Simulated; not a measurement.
All-electron atom: the germanium ion Ge3+ in [Ar] 3d10 4s1.

All-electron calculation, scalar-relativistic Kohn-Sham, PBEsol, spin-unpolarised, spherical densities, point nucleus. Program: a radial shooting solver on a logarithmic mesh with Libxc functionals.

Energy parts (eV):
total: -57012.588
kinetic: 58041.993
electron-nucleus: -136474.014
Hartree: 23517.684
exchange-correlation: -2098.251

Orbitals (lengths in bohr, moments of r in powers of bohr; <r^-3> diverges for s and p1/2; r(max) is where P^2 peaks; r(90%) holds 90 % of the orbital's charge):
| orbital | occ. | eigenvalue (eV) | r(90%) | r(max) | <r^2> | <r^-3> |
|---|---|---|---|---|---|---|
| 1s | 2 | -10986.68 | 0.0840 | 0.03075 | 0.002976 | - |
| 2s | 2 | -1404.699 | 0.325 | 0.1761 | 0.05210 | - |
| 2p | 6 | -1232.201 | 0.300 | 0.1412 | 0.04139 | 993.7 |
| 3s | 2 | -202.1511 | 0.934 | 0.5427 | 0.4499 | - |
| 3p | 6 | -149.4468 | 0.994 | 0.5433 | 0.4923 | 134.7 |
| 3d | 10 | -63.1178 | 1.22 | 0.5027 | 0.6659 | 14.35 |
| 4s | 1 | -40.3883 | 2.70 | 1.618 | 3.850 | - |
| 4p | 0 | -29.9577 | 3.17 | 1.861 | 5.229 | 12.30 |
| 4d | 0 | -16.5858 | 4.59 | 2.704 | 10.89 | 0.9413 |

The highest occupied level is 4s at -40.388 eV. The density falls to 0.001 e/bohr^3 at r = 3.04 bohr. Summed over all electrons, <r^2> = 14.72 bohr^2, which gives a Langevin (diamagnetic) susceptibility term of -11.7 x 10^-6 cm^3/mol.

Cost: the run behind this took 0.09 s on one thread (processor not recorded).
